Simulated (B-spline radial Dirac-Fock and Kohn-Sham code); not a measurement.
## Bk²⁺: N5-O23O23 lines in intermediate coupling

System: berkelium as Bk²⁺, [Rn] 5f9.

Model: multi-electron Dirac-Fock with separately optimised hole states, Breit and Lamb-shift corrections added in first order. Program: a B-spline atomic structure program. The two-hole levels come from diagonalising the Coulomb interaction among the jj configurations; intensities are independent-particle Coulomb rates. Kinetic energies are from the vacuum level. No correlation. Open outer shells are spectators and are not coupled to the holes.

```csv
kinetic energy (eV),J,leading jj holes (weight),leading LS term (weight)
204.9,0,O2O2 (1.00),³P0 (0.63)
284.2,2,O2O3 (1.00),¹D2 (0.69)
287.2,1,O2O3 (1.00),³P1 (1.00)
358.2,0,O3O3 (1.00),¹S0 (0.63)
364.1,2,O3O3 (1.00),³P2 (0.69)
```

The intensity is shared as follows: 284.2 eV 70.1 %, 364.1 eV 19.5 %, 204.9 eV 6.3 %, 287.2 eV 2.5 %, 358.2 eV 1.6 %.

The strongest line, by its leading LS label ¹D2, lies at 284.2 eV. The mean weight of the leading component is 1.00 in jj and 0.73 in LS coupling, so jj labels describe these levels better.

Values without a named source are computed, but for edge energies of neutral atoms, which are taken from tables.
